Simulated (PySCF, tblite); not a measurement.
Isomers of C4H11F3N2Si, one GFN2-xTB conformer each. Single-point energies are computed at PBE0/pcSseg-1 (PySCF, gas phase, no added dispersion term), electronic only.

| SMILES | GFN2-xTB relative energy (kJ/mol) |
| --- | --- |
| NCC[SiH2]NCC(F)(F)F | 131.1 |
| CCN[SiH2]NCC(F)(F)F | 24.7 |
| C[C@H](CC(F)(F)F)[SiH](N)N | 48.7 |
| CC(C)(N[SiH2]N)C(F)(F)F | 0.0 |

Conformers: `[NH2:1][CH2:2][CH2:3][SiH2:4][NH:5][CH2:6][C:7]([F:8])([F:9])[F:10]` with H–N1–C2–C3 59° and -59°, N1–C2–C3–Si4 -179°, C2–C3–Si4–N5 58°, C3–Si4–N5–C6 -172°, Si4–N5–C6–C7 -81°; `[CH3:1][CH2:2][NH:3][SiH2:4][NH:5][CH2:6][C:7]([F:8])([F:9])[F:10]` with C1–C2–N3–Si4 -149°, C2–N3–Si4–N5 179°, N3–Si4–N5–C6 180°, Si4–N5–C6–C7 -145°; `[CH3:1][C@H:2]([CH2:3][C:4]([F:5])([F:6])[F:7])[SiH:8]([NH2:9])[NH2:10]` with C1–C2–C3–C4 174°, C1–C2–Si8–N9 -30°, C2–Si8–N9–H -76° and 62°, C2–Si8–N10–H -53° and 172°; `[CH3:1][C:2]([CH3:3])([NH:4][SiH2:5][NH2:6])[C:7]([F:8])([F:9])[F:10]` with C1–C2–N4–Si5 151°, C2–N4–Si5–N6 -73°, N4–Si5–N6–H 175° and -49°.

**Question.** What does PBE0/pcSseg-1 give for the same structures?

**Answer.** 
```
                    SMILES  PBE0/pcSseg-1 E (Eh)  PBE0/pcSseg-1 (kJ/mol)  GFN2-xTB (kJ/mol)  point group
C[C@H](CC(F)(F)F)[SiH](N)N            -856.87531                     0.0               48.7           C1
   CC(C)(N[SiH2]N)C(F)(F)F            -856.86089                    37.9                0.0           C1
       CCN[SiH2]NCC(F)(F)F            -856.84172                    88.2               24.7           C1
       NCC[SiH2]NCC(F)(F)F            -856.82175                   140.6              131.1           C1
```

GFN2-xTB puts CC(C)(N[SiH2]N)C(F)(F)F lowest instead; measured from each level's own lowest isomer, the values differ by up to 63.5 kJ/mol (CCN[SiH2]NCC(F)(F)F: 24.7 against 88.2). 

**Question.** Which frontier levels, dipoles and rotational constants go with these structures?

**Answer.** 
```csv
SMILES,"HOMO (eV, PBE0/pcSseg-1)",LUMO (eV),dipole (D),"A, B, C (MHz)"
C[C@H](CC(F)(F)F)[SiH](N)N,-7.19,1.09,2.28,"1796, 735.3, 607.6"
CC(C)(N[SiH2]N)C(F)(F)F,-7.29,1.08,2.88,"1864, 754.5, 696.9"
CCN[SiH2]NCC(F)(F)F,-6.91,0.58,2.48,"3068, 369.9, 357.5"
NCC[SiH2]NCC(F)(F)F,-6.71,0.78,1.23,"2912, 407.8, 393.4"
```

**Question.** What happens when harmonic zero-point energies from GFN2-xTB frequencies are added?

**Answer.** 
| SMILES | ZPE (kJ/mol) | electronic (kJ/mol) | with ZPE (kJ/mol) |
| --- | --- | --- | --- |
| C[C@H](CC(F)(F)F)[SiH](N)N | 411.8 | 0.0 | 0.0 |
| CC(C)(N[SiH2]N)C(F)(F)F | 405.1 | 37.9 | 31.2 |
| CCN[SiH2]NCC(F)(F)F | 406.6 | 88.2 | 83.0 |
| NCC[SiH2]NCC(F)(F)F | 408.4 | 140.6 | 137.2 |

The zero-point energies span 6.7 kJ/mol. The order is unchanged.

**Question.** As an exercise, what shares would exp(−E/RT) give at 1000 K from these electronic energies alone (no entropy, no degeneracies)?

**Answer.** RT = 8.314 kJ/mol: C[C@H](CC(F)(F)F)[SiH](N)N 99.0 %, CC(C)(N[SiH2]N)C(F)(F)F 1.0 %, CCN[SiH2]NCC(F)(F)F under 0.1 %, NCC[SiH2]NCC(F)(F)F under 0.1 %.

Wall-clock times with 21 atoms in the input: PBE0/pcSseg-1 NMR shielding in PySCF (4 runs), 70 to 76 s each. They ran on one thread of Intel Xeon Platinum 8259CL. Each time covers all that its run computed. The hosts were shared with other jobs, which can slow a run.
